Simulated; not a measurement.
Reactions of H$_{8}$OSi$_{4}$ (`O[SiH]1[SiH2][SiH]1[SiH3]`).

Computed with an electronic-structure code on PBE0-D4/def2-TZVP structures; ΔE is electronic, products minus reactants. CBS: MP2 limit from def2 TZ/QZ plus the TZ coupled-cluster correction, frozen cores. This one scheme is used for every species. Functionals use def2-TZVPP. B3LYP here is the variant with VWN-RPA as its local correlation; programs differ in this. Elements past krypton have def2 core potentials. For Cd outer-core shells are correlated without core-valence functions, which leaves a few kJ/mol of doubt a bond. Each species was taken in one conformer, which may not be the lowest.

```json
{"reaction": "`O[Si@@H]1[SiH2][Si@H]1[SiH3]` + `NBO` → `NBO[SiH3]` + `O[SiH]1[SiH2][SiH2]1`", "B3LYP-D4 (kcal/mol)": "-16.0", "CCSD/CBS(def2) (kcal/mol)": "-16.8", "CCSD(T)/CBS(def2) (kcal/mol)": "-15.6"}
{"reaction": "`O[Si@@H]1[SiH2][Si@H]1[SiH3]` + `BNCC` → `BN([SiH3])CC` + `O[SiH]1[SiH2][SiH2]1`", "B3LYP-D4 (kcal/mol)": "-2.3", "CCSD/CBS(def2) (kcal/mol)": "-3.2", "CCSD(T)/CBS(def2) (kcal/mol)": "-2.7"}
{"reaction": "`O[Si@@H]1[SiH2][Si@H]1[SiH3]` + `[OH][Cd][F]` → `[F][Cd][O][SiH3]` + `O[SiH]1[SiH2][SiH2]1`", "B3LYP-D4 (kcal/mol)": "-19.2", "CCSD/CBS(def2) (kcal/mol)": "-20.5", "CCSD(T)/CBS(def2) (kcal/mol)": "-19.1"}
{"reaction": "`O[Si@@H]1[SiH2][Si@H]1[SiH3]` + `C=C(O)F` → `C=C(F)O[SiH3]` + `O[SiH]1[SiH2][SiH2]1`", "B3LYP-D4 (kcal/mol)": "-15.2", "CCSD/CBS(def2) (kcal/mol)": "-15.8", "CCSD(T)/CBS(def2) (kcal/mol)": "-14.6"}
{"reaction": "`O[Si@@H]1[SiH2][Si@H]1[SiH3]` + `CO[SiH](O)Cl` → `CO[Si](O)([SiH3])Cl` + `O[SiH]1[SiH2][SiH2]1`", "B3LYP-D4 (kcal/mol)": "5.6", "CCSD/CBS(def2) (kcal/mol)": "6.7", "CCSD(T)/CBS(def2) (kcal/mol)": "7.0"}
```

Largest T1 diagnostic: 0.017, for `[OH][Cd][F]`.

Wall-clock times of runs on species here (4 to 15 atoms): PBE0-D4/def2-TZVPP single point (12 runs), 1.6 to 7 s each on 2 to 4 threads, plus one NVIDIA H100 GPU for one of the runs; PBE0-D4/def2-TZVP vibrational analysis (8 runs), 22 s to 7.2 min each on 2 to 4 threads. They ran on various AMD EPYC and Arm Neoverse processors (where recorded). Some hosts and some GPUs were shared, so the times are rough. The program was a development build.
